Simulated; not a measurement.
One composition, many first guesses: ZnCl2, drawn as [Cl][Zn][Cl]. Multiplicity 1 throughout.

Atoms are numbered as in this geometry, which each start damages in one way:

```xyz
3

Zn     0.0807    -0.0635     0.0726
Cl     1.4880     0.4047    -1.4771
Cl    -1.5687    -0.3412     1.4045
```
Charge 0, spin multiplicity 1.

The numbers are results of PBE-D3(BJ)/def2-TZVP, restricted, not measurements.

```
                                          start  first stationary point                                     final structure  point group  ΔE (kcal/mol)
-  --------------------------------------------  ----------------------  --------------------------------------------------  -----------  -------------
A  every atom displaced at random, sigma 0.20 A                 minimum                                          same bonds          D∞h            0.0
B  every atom displaced at random, sigma 0.10 A                 minimum                                          same bonds          D∞h            0.0
C               bond Zn1-Cl3 stretched by 0.9 A                 minimum                                          same bonds          D∞h            0.0
D            positions of Zn1 and Cl2 exchanged                 minimum  lost Zn–Cl; formed Cl–Cl (bonds: 1 Cl–Cl, 1 Cl–Zn)          C∞v           75.5
E            positions of Zn1 and Cl3 exchanged                 minimum  lost Zn–Cl; formed Cl–Cl (bonds: 1 Cl–Cl, 1 Cl–Zn)          C∞v           75.5
F  every atom displaced at random, sigma 0.30 A                 minimum                                          same bonds          D∞h            0.0
G               bond Zn1-Cl2 stretched by 1.4 A                 minimum                                          same bonds          D∞h            0.0
H                all coordinates scaled by 0.88                 minimum                                          same bonds          D∞h            0.0
I                all coordinates scaled by 1.25                 minimum                                          same bonds          D∞h            0.0
J  every atom displaced at random, sigma 0.40 A                 minimum                                          same bonds          D∞h            0.0
```

ΔE is the electronic energy of the final structure above the lowest one found. Bonds are judged by distance (1.2 times the sum of covalent radii, 1.32 for bridging hydrogen, 1.5 where pieces are held stiffly; atoms across a flat four-ring of two O, N, S or halogen bridges, and doubly bridged s-block atoms, are not joined). A few starts can't show that the lowest structure is among them.
